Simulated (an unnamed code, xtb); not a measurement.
Pulling on the C1–Br2 bond in CH3Br (SMILES CBr) (multiplicity 1 held, fragments rigid). Energies count from the point at 1.957 Å.
Geometry at that point (charge 0, multiplicity 1):
```xyz
5

C     -1.534    -0.041    -0.029
Br     0.423     0.011     0.008
H     -1.830    -0.680    -0.853
H     -1.887     0.974    -0.173
H     -1.870    -0.443     0.921
```

```tsv
level	energy at R = 6.264 Å (kcal/mol)	cost
GFN2-xTB	81.69	-
R-HF/cc-pVTZ	156.47	-
U-HF/cc-pVTZ	48.55	-
R-PBE/cc-pVTZ	101.72	×1
U-PBE/cc-pVTZ	82.77	-
R-r2SCAN/cc-pVTZ	108.85	×2
U-r2SCAN/cc-pVTZ	78.83	-
R-B3LYP/cc-pVTZ	110.76	×0.8
U-B3LYP/cc-pVTZ	77.33	-
R-wB97X-V/cc-pVTZ	151.27	×1
U-wB97X-V/cc-pVTZ	82.33	-
R-MP2/cc-pVTZ	104.39	-
U-MP2/cc-pVTZ	82.07	-
R-SCS-MP2/cc-pVTZ	91.93	-
U-CCSD/cc-pVTZ	75.19	-
R-CCSD(T)/cc-pVTZ	-14.02	×5
CASSCF(6,4)/cc-pVTZ	65.57	-
FIC-NEVPT4(SD) on CASSCF(6,4)/cc-pVTZ	77.28	-
FIC-MRCISD on CASSCF(6,4)/cc-pVTZ	75.85	-
FIC-MRCISD+Q on CASSCF(6,4)/cc-pVTZ	77.14	-
```

The rows run from -14.02 (R-CCSD(T)/cc-pVTZ) to 156.47 kcal/mol (R-HF/cc-pVTZ). In cc-pVTZ the value moves R-HF 156.47, R-MP2 104.39, R-CCSD(T) -14.02, a shift of -170.49 from R-HF to R-CCSD(T). The negative R-CCSD(T) value is a failure of the method, not the bond's true energy: on a closed-shell reference the perturbative triples grow far too large at this distance (T1 is 0.17), and the curve turns over and falls below its starting point. The 4 U-functionals in cc-pVTZ without D3 or D4 span 5.44, from U-B3LYP to U-PBE.

R- and RO- levels are restricted; in cc, def2 and unpolarised 6-31G sets they are followed outwards from rest. U- levels take the lowest unrestricted solution at each point, which mixes spins at long bonds. Active spaces are followed from a long bond inwards. Levels need not reach the same state.

Correlated levels freeze the cores. Filled d and f shells under p-block atoms count as core.

Doubts at one or more of the structures used: a restricted determinant that unrestricted orbitals would lower (R-HF/cc-pVTZ, R-PBE/cc-pVTZ, R-r2SCAN/cc-pVTZ, R-B3LYP/cc-pVTZ, R-wB97X-V/cc-pVTZ, R-MP2/cc-pVTZ, R-SCS-MP2/cc-pVTZ, R-CCSD(T)/cc-pVTZ); a spin-contaminated determinant (U-HF/cc-pVTZ, U-PBE/cc-pVTZ, U-r2SCAN/cc-pVTZ, U-B3LYP/cc-pVTZ, U-wB97X-V/cc-pVTZ, U-MP2/cc-pVTZ, U-CCSD/cc-pVTZ); other coupled-cluster roots lie near (R-CCSD(T)/cc-pVTZ); T1 above 0.05 (R-CCSD(T)/cc-pVTZ); active orbitals that take no part (CASSCF(6,4)/cc-pVTZ, FIC-NEVPT4(SD) on CASSCF(6,4)/cc-pVTZ, FIC-MRCISD on CASSCF(6,4)/cc-pVTZ, FIC-MRCISD+Q on CASSCF(6,4)/cc-pVTZ).

Programs: unnamed code; xtb for the GFN methods. Values without a source in brackets are computed. The GFN methods have no spin term and hold the electronic entropy of 300 K.

Costs are rough ratios of core time to R-PBE/cc-pVTZ (about 3.0 s over the structures, on one shared machine); a dash marks a level with no comparable run of its own.
